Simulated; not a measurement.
Consider the ligand exchange at the Si–N bond: `OBN[SiH2]O` + `CN[SiH2]O` → `CN([SiH2]O)[SiH2]O` + `NBO`.

Isolated molecules relaxed with PBE0-D4/def2-TZVP; ΔE leaves out vibrations. CBS: MP2 limit from def2 TZ/QZ plus the TZ coupled-cluster correction, frozen cores. This one scheme is used for every species. Functionals use def2-TZVPP. Each species was taken in one conformer, which may not be the lowest.

| level | ΔE (kcal/mol) |
| --- | --- |
| PBE-D4 | -3.6 |
| r2SCAN-D4 | -3.8 |
| PBE0-D4 | -3.7 |
| ωB97M-V | -3.8 |
| CCSD/def2-TZVPP | -3.3 |
| HF/def2-QZVPP | -1.0 |
| HF/CBS(def2) | -1.0 |
| MP2/CBS(def2) | -3.8 |

(1) What does CCSD(T)/CBS give? (Estimate.)

Largest T1 diagnostic among the species: 0.012.

Results:

(1) Computed: -3.4 kcal/mol. The listed levels differ from it by -0.2, -0.4, -0.3, -0.4, 0.1, 2.4, 2.4, -0.4 kcal/mol.

The D4 term adds −2.1 kcal/mol with B3LYP and −1.2 kcal/mol with PBE0; it sums over pairs of atoms, weighted by their polarisabilities, and B3LYP, whose exchange is more repulsive, gets the larger term. In def2-TZVPP, CCSD(T) changes the Hartree–Fock value by −2.6 kcal/mol (the triples alone add −0.4 kcal/mol) and MP2 changes it by −3.0 kcal/mol.

B3LYP here is the variant with VWN-RPA as its local correlation; programs differ in this.

CCSD(T)/CBS has its own doubt, a few kJ/mol and more with outer-core shells, so smaller differences from it don't rank the levels.

Wall-clock times of runs on species here (7 to 15 atoms): PBE-D4/def2-TZVPP single point (4 runs), 1.5 to 14 s each on 2 to 4 threads, plus one NVIDIA H100 GPU for one of the runs; PBE0-D4/def2-TZVP vibrational analysis (3 runs), 62 s to 2.4 min each on 2 to 4 threads. They ran on various AMD EPYC and Arm Neoverse processors (where recorded). Some hosts and some GPUs were shared, and the program was a development build.
